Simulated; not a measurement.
Problem. Po LXXVII, 8 electrons, occupied as [He] 2s2 2p4 (the NIST ground configuration). All-electron calculation, Dirac Kohn-Sham, LB94 model potential, spin-unpolarised, spherical densities, finite nucleus; open shells fill j = l - 1/2 first; Fermi nuclear charge, rms radius 5.5628 fm. Program: a radial shooting solver on a logarithmic mesh with Libxc functionals. Some entries of the table are withheld. Estimate them.

| orbital | occ. | eigenvalue (eV) | <1/r> (bohr^-1) |
|---|---|---|---|
| 1s1/2 | 2 | (1) | 105.4 |
| 2s1/2 | 2 | (2) | 26.78 |
| 2p1/2 | 2 | (3) | (4) |
| 2p3/2 | 2 | (5) | (6) |

Solution. 
(1) 1s1/2 eigenvalue (eV): -101712.9
(2) 2s1/2 eigenvalue (eV): -24483.08
(3) 2p1/2 eigenvalue (eV): -24040.97
(4) 2p1/2 <1/r> (bohr^-1): 26.73
(5) 2p3/2 eigenvalue (eV): -21426.63
(6) 2p3/2 <1/r> (bohr^-1): 21.07

Timing: the calculation behind this took 0.03 s of wall time on one thread (processor not recorded).
